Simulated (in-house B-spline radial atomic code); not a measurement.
Response and correlation along the 52-electron series, closed shell [Kr] 4d10 (4f5/2)6; the second-order energy is extrapolated in partial waves. Computed with an all-electron radial atomic-structure program (B-spline basis): relativistic RPA and second-order many-body perturbation theory on Dirac-Hartree-Fock.

Closed in jj coupling only.

```csv
ion,Z,dipole polarisability (bohr³),quadrupole polarisability (bohr⁵),ratio of RPA to uncoupled dipole,second order correlation energy (Eh),C6 of two such ions (Eh bohr⁶)
Bi31+,83,0.045556,0.013349,0.90868,-3.4711,0.028783
Po32+,84,0.042189,0.011659,0.9089,-3.4799,0.025536
At33+,85,0.03915,0.010218,0.90917,-3.4887,0.022721
Rn34+,86,0.036398,0.0089851,0.90949,-3.4975,0.020272
Fr35+,87,?,?,?,?,?
Ra36+,88,0.031628,0.007011,0.91021,-3.5151,0.016262
Ac37+,89,0.029555,0.0062194,0.91061,-3.5241,0.014617
Th38+,90,0.027658,0.0055315,0.91103,-3.5331,0.013168
Pa39+,91,?,?,?,?,?
U40+,92,0.024325,0.0044081,0.91192,-3.5512,0.010754
Np41+,93,0.022858,0.0039488,0.91238,-3.5603,0.0097468
Pu42+,94,?,?,?,?,?
Am43+,95,0.020256,0.0031892,0.91333,-3.579,0.0080513
Cm44+,96,0.019101,0.0028748,0.91381,-3.5883,0.0073369
Bk45+,97,0.018031,0.0025964,0.9143,-3.5979,0.0066969
Cf46+,98,0.017039,0.0023493,0.91479,-3.6079,0.0061225
Es47+,99,0.016117,0.0021296,0.91527,-3.6178,0.0056061
```

(1) Fill in the row of Fr35+.

(2) Fill in the row of Pa39+.

(3) Fill in the row of Pu42+.

(4) How fast does the dipole polarisability fall along the series?

Answers

(1) dipole polarisability (bohr³): 0.033901; quadrupole polarisability (bohr⁵): 0.0079253; ratio of RPA to uncoupled dipole: 0.90983; second order correlation energy (Eh): -3.5063; C6 of two such ions (Eh bohr⁶): 0.018135.

(2) dipole polarisability (bohr³): 0.025921; quadrupole polarisability (bohr⁵): 0.0049322; ratio of RPA to uncoupled dipole: 0.91147; second order correlation energy (Eh): -3.542; C6 of two such ions (Eh bohr⁶): 0.011888.

(3) dipole polarisability (bohr³): 0.021505; quadrupole polarisability (bohr⁵): 0.003545; ratio of RPA to uncoupled dipole: 0.91285; second order correlation energy (Eh): -3.5696; C6 of two such ions (Eh bohr⁶): 0.0088506.

(4) From 0.04556 to 0.01612 bohr³; a fit of its logarithm against log Z from Z = 83 to 99 has slope -5.88.

Cost: 17 timed runs behind this took 6.8 to 17 s of wall time each (median 12 s), on one thread (processor not recorded).
